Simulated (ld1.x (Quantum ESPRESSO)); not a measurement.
## An all-electron radial function and its pseudo partner (polonium (Po))

Columns: radius, all-electron u(r) and pseudo u(r) of the 5d shell (level -37.65 eV) of polonium in the configuration [Xe] 4f14 5d10 6s2 6p4; PBE, non-relativistic, TM scheme, ld1.x (Quantum ESPRESSO) 7.5.

```csv
r (bohr),all-electron,pseudo
0.125,0.3254,0.0097
0.250,-0.4152,0.0722
0.375,-0.4816,0.2159
0.500,-0.0130,0.4305
0.625,0.4931,0.6713
0.750,0.8436,0.8805
0.875,1.0208,1.0141
1.000,1.0648,1.0573
1.125,1.0241,1.0234
1.250,0.9372,0.9394
1.375,0.8305,0.8322
1.500,0.7200,0.7206
1.625,0.6148,0.6149
1.750,0.5193,0.5193
1.875,0.4352,0.4352
2.000,0.3626,0.3626
2.125,0.3007,0.3007
2.250,0.2485,0.2485
2.375,0.2048,0.2048
2.500,0.1684,0.1684
2.625,0.1381,0.1381
2.750,0.1131,0.1131
2.875,0.0925,0.0925
3.000,0.0756,0.0756
3.125,0.0617,0.0617
3.250,0.0503,0.0503
```

Task: How many radial nodes do the two functions have?

Result: The all-electron 5d function has n − l − 1 = 2; the pseudo-wave has 0, since the states of the same l below it are removed with the core.

Task: At about which radius was the pseudo-wave matched?

Result: 1.80 bohr. The columns agree to 0.0005 from 1.62 bohr on; several derivatives are matched, so the curves merge somewhat inside the radius.

Task: Is the pseudo-wave norm-conserving?

Result: Yes: the TM scheme keeps the norm inside the radius equal to the all-electron one, which fixes the energy derivative of the logarithmic derivative at the level.

The run behind this took 5 s of wall time on one thread (processor not recorded).
